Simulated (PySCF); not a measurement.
Molecular orbitals of AtN⁻

MN15 at R = 3.054 Å; At aug-cc-pVDZ-PP with ECP60, N aug-cc-pVDZ; scalar-relativistic core potentials (PySCF 2.14). State: ⁴Σ⁻ (quartet), unpaired electrons σ ↑, π ↑↑. Only the outer orbitals are listed, counted within each symmetry, core potentials removing the inner ones.

```tsv
spin	orbital	occ.	ε (eV)	on At (%)	main shells (%)
α	5σ	1	-17.63	2	98 N s
α	6σ	1	-15.79	98	98 At s
α	3π	1	-5.63	0	100 N p
α	3π	1	-5.63	0	100 N p
α	7σ	1	-5.63	6	94 N p
α	4π	1	-1.94	100	100 At p
α	4π	1	-1.94	100	100 At p
α	8σ	1	-1.60	95	95 At p
α	9σ	0	4.92	105	103 At s
α	10σ	0	5.48	109	109 At p, 21 N p
α	5π	0	5.88	102	102 At p
β	5σ	1	-15.66	99	99 At s
β	6σ	1	-12.86	2	98 N s
β	7σ	1	-1.96	84	84 At p, 16 N p
β	3π	1	-1.89	99	99 At p
β	3π	1	-1.89	99	99 At p
β	8σ	0	3.10	23	78 N p, 21 At p
β	4π	0	3.14	3	97 N p
β	4π	0	3.14	3	97 N p
```

Q: Which are the highest filled and the lowest empty level, where do they sit, and how wide is the gap?

A: Highest filled α 8σ at -1.60 eV (in %: 95 At p); lowest empty β 8σ at 3.10 eV (in %: 78 N p, 21 At p); the gap at MN15 is 4.70 eV. An empty level above zero is unbound, and its energy depends on the basis.

- bond order (Mayer): 0.28
- ⟨S²⟩: 3.758
- charge on At (Mulliken, basis-dependent): -0.83
- charge on At (Löwdin, basis-dependent): -0.75
- dipole moment (positive dipole points towards N; it is taken about the centre of mass and depends on that origin): -1.08 D

Shares are Mulliken populations and can fall outside 0 to 100 %.

Spin–orbit coupling is left out, which matters for elements this heavy, above all for dissociation energies. The state was picked by a PBE0 search and need not be the measured ground state.
